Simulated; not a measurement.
`[CH3][Zn][F]` + `C#C[CH](C)[SnH3]` → `C#[C][Zn][F]` + `C[CH](C)[SnH3]`  (redistribution)

Program: an electronic-structure code. Geometries: PBE0-D4/def2-TZVP. ΔE: electronic, gas phase. CCSD(T)/CBS adds triple-zeta CCSD(T) − MP2 to the extrapolated MP2 energy (def2 sets, frozen cores). DFT in def2-TZVPP. B3LYP here is the variant with VWN-RPA as its local correlation; programs differ in this. def2 core potentials past Kr. For Sn outer-core shells are correlated without core-valence functions, which leaves a few kJ/mol of doubt a bond. Scalar relativity is left out up to krypton.

`[CH3][Zn][F]`:

```xyz
6

C    -0.626   -0.395    0.032
Zn    0.991    0.625   -0.050
F     2.473    1.561   -0.126
H    -0.868   -0.638    1.068
H    -1.454    0.173   -0.395
H    -0.516   -1.325   -0.528
```

`C#C[CH](C)[SnH3]`:

```xyz
13

C     1.878    1.078    1.424
C     1.047    0.813    0.595
C     0.042    0.454   -0.375
C     0.554   -0.512   -1.443
Sn   -1.644   -0.393    0.713
H     2.615    1.321    2.151
H    -0.344    1.362   -0.847
H     1.390   -0.072   -1.993
H    -0.234   -0.754   -2.160
H     0.908   -1.443   -0.996
H    -2.881   -0.770   -0.410
H    -1.112   -1.818    1.485
H    -2.218    0.734    1.856
```

`C#[C][Zn][F]`:

```xyz
5

C    -0.586   -1.481   -0.125
C    -0.143   -0.361   -0.030
Zn    0.534    1.350    0.114
F     1.173    2.963    0.250
H    -0.978   -2.470   -0.208
```

`C[CH](C)[SnH3]`:

```xyz
14

C    -0.225    1.306   -0.839
C    -0.068    0.373    0.352
C    -1.367   -0.344    0.686
Sn    1.525   -1.049    0.009
H     0.693    1.858   -1.058
H    -1.016    2.042   -0.652
H    -0.505    0.757   -1.743
H     0.252    0.956    1.223
H    -2.168    0.379    0.885
H    -1.703   -0.972   -0.145
H    -1.274   -0.983    1.568
H     1.119   -2.026   -1.338
H     1.741   -2.057    1.375
H     2.996   -0.239   -0.323
```

```json
{"level": "PBE-D4", "ΔE (kJ/mol)": "-1.7", "difference from CCSD(T)/CBS": "13.9"}
{"level": "r2SCAN-D4", "ΔE (kJ/mol)": "-8.4", "difference from CCSD(T)/CBS": "7.2"}
{"level": "PBE0-D4", "ΔE (kJ/mol)": "-7.2", "difference from CCSD(T)/CBS": "8.4"}
{"level": "B3LYP-D4", "ΔE (kJ/mol)": "-6.9", "difference from CCSD(T)/CBS": "8.7"}
{"level": "ωB97X-V", "ΔE (kJ/mol)": "-16.5", "difference from CCSD(T)/CBS": "-0.9"}
{"level": "ωB97M-V", "ΔE (kJ/mol)": "-14.3", "difference from CCSD(T)/CBS": "1.3"}
{"level": "B2PLYP", "ΔE (kJ/mol)": "-12.9", "difference from CCSD(T)/CBS": "2.7"}
{"level": "PBE", "ΔE (kJ/mol)": "-1.6", "difference from CCSD(T)/CBS": "14.0"}
{"level": "r2SCAN", "ΔE (kJ/mol)": "-8.5", "difference from CCSD(T)/CBS": "7.1"}
{"level": "PBE0", "ΔE (kJ/mol)": "-7.3", "difference from CCSD(T)/CBS": "8.3"}
{"level": "B3LYP", "ΔE (kJ/mol)": "-6.8", "difference from CCSD(T)/CBS": "8.8"}
{"level": "HF/def2-TZVPP", "ΔE (kJ/mol)": "-28.9", "difference from CCSD(T)/CBS": "-13.3"}
{"level": "MP2/def2-TZVPP", "ΔE (kJ/mol)": "-17.0", "difference from CCSD(T)/CBS": "-1.4"}
{"level": "SCS-MP2/def2-TZVPP", "ΔE (kJ/mol)": "-21.4", "difference from CCSD(T)/CBS": "-5.8"}
{"level": "CCSD/def2-TZVPP", "ΔE (kJ/mol)": "-24.0", "difference from CCSD(T)/CBS": "-8.4"}
{"level": "CCSD(T)/def2-TZVPP", "ΔE (kJ/mol)": "-23.1", "difference from CCSD(T)/CBS": "-7.5"}
{"level": "HF/def2-QZVPP", "ΔE (kJ/mol)": "-27.1", "difference from CCSD(T)/CBS": "-11.5"}
{"level": "MP2/def2-QZVPP", "ΔE (kJ/mol)": "-12.0", "difference from CCSD(T)/CBS": "3.6"}
{"level": "SCS-MP2/def2-QZVPP", "ΔE (kJ/mol)": "-16.9", "difference from CCSD(T)/CBS": "-1.3"}
{"level": "HF/CBS(def2)", "ΔE (kJ/mol)": "-26.8", "difference from CCSD(T)/CBS": "-11.2"}
{"level": "MP2/CBS(def2)", "ΔE (kJ/mol)": "-9.5", "difference from CCSD(T)/CBS": "6.1"}
{"level": "CCSD/CBS(def2)", "ΔE (kJ/mol)": "-16.5", "difference from CCSD(T)/CBS": "-0.9"}
{"level": "CCSD(T)/CBS", "ΔE (kJ/mol)": "-15.6", "difference from CCSD(T)/CBS": "0"}
```

Largest T1 diagnostic among the species: 0.017.

In def2-TZVPP, CCSD(T) changes the Hartree–Fock value by +5.8 kJ/mol (the triples alone add +0.9 kJ/mol) and MP2 changes it by +12.0 kJ/mol. From PBE to PBE0 (25 % exact exchange), in def2-TZVPP and without D4, ΔE moves by −5.7 kJ/mol.

CCSD(T)/CBS has its own doubt, a few kJ/mol and more with outer-core shells, so smaller differences from it don't rank the levels.

Wall-clock times of runs on species here (5 to 14 atoms): PBE0-D4/def2-TZVPP single point (4 runs), 0.75 to 3 s each on 2 to 4 threads, plus one NVIDIA H100 GPU for one of the runs; B3LYP-D4/def2-TZVPP single point (4 runs), 1.1 to 5 s each on 2 to 4 threads, plus one NVIDIA H100 GPU for one of the runs; wB97X-V/def2-TZVPP single point (4 runs), 2.3 to 8 s each on 2 to 4 threads, plus one NVIDIA H100 GPU for one of the runs; B97M-V/def2-TZVPP single point (3 runs), 2 to 10 s each on 2 to 4 threads; MP2/def2-QZVPP single point (2 runs), 5.5 to 26 s each on 2 to 4 threads, plus one NVIDIA H100 GPU for one of the runs; CCSD(T)/def2-TZVPP single point (2 runs), 11 s to 4.6 min each on 2 to 4 threads, plus one NVIDIA H100 GPU for one of the runs. They ran on various AMD EPYC, Arm Neoverse and Intel Xeon processors. The hosts and some GPUs were shared, so the times are rough. The program was a development build.
